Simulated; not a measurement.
The numbers below are computed, except where a source is named.
Au, configuration [Xe] 4f14 5d10 6s1.

Level of theory: Dirac Kohn-Sham, PBEsol, spin-unpolarised, spherical densities, finite nucleus; Fermi nuclear charge, rms radius 5.4371 fm (a radial shooting solver on a logarithmic mesh with Libxc functionals).

Energy parts (eV):
| part | energy |
|---|---|
| total | -518064.47 |
| kinetic | 594699.31 |
| electron-nucleus | -1304684.94 |
| Hartree | 201720.09 |
| exchange-correlation | -9798.92 |

Orbitals (lengths in bohr, moments of r in powers of bohr; <r^-3> diverges for s and p1/2):
orbital  occ.  eigenvalue (eV)  <r^-3>
1s1/2       2        -80581.30       -
2s1/2       2        -14207.71       -
2p1/2       2        -13629.97       -
2p3/2       4        -11795.52   20500
3s1/2       2        -3352.875       -
3p1/2       2        -3091.907       -
3p3/2       4        -2687.152    4765
3d3/2       4        -2251.760   832.4
3d5/2       6        -2164.729   690.4
4s1/2       2        -727.2994       -
4p1/2       2        -615.8309       -
4p3/2       4        -518.6729    1147
4d3/2       4        -335.7933   179.6
4d5/2       6        -317.6963   145.6
5s1/2       2        -108.0978       -
4f5/2       6         -83.1002   30.27
4f7/2       8         -79.2878   28.76
5p1/2       2         -71.8966       -
5p3/2       4         -55.3549   191.0
5d3/2       4          -7.8669   15.88
5d5/2       6          -6.3369   12.13
6s1/2       1          -5.8127       -
6p1/2       0          -1.1067       -

The highest occupied level is 6s1/2 at -5.813 eV. For comparison, the ionisation energy in NIST's Atomic Spectra Database is 9.226 eV (measured). In exact Kohn-Sham theory the highest level is minus the ionisation energy, but local and semilocal functionals leave it too shallow, through self-interaction and a potential that decays too fast; potentials with the right tail come closer. The electron density at the nucleus is 2.14e+06 e/bohr^3. Summed over all electrons, <r^2> = 60.05 bohr^2, which gives a Langevin (diamagnetic) susceptibility term of -47.6 x 10^-6 cm^3/mol. The density falls to 0.001 e/bohr^3 at r = 4.27 bohr.

Beside tabulated values, note that spin-unpolarised runs miss the spin-polarisation part of the exchange energy of open shells.

Cost: the run behind this took 0.26 s of wall time on one thread (processor not recorded).
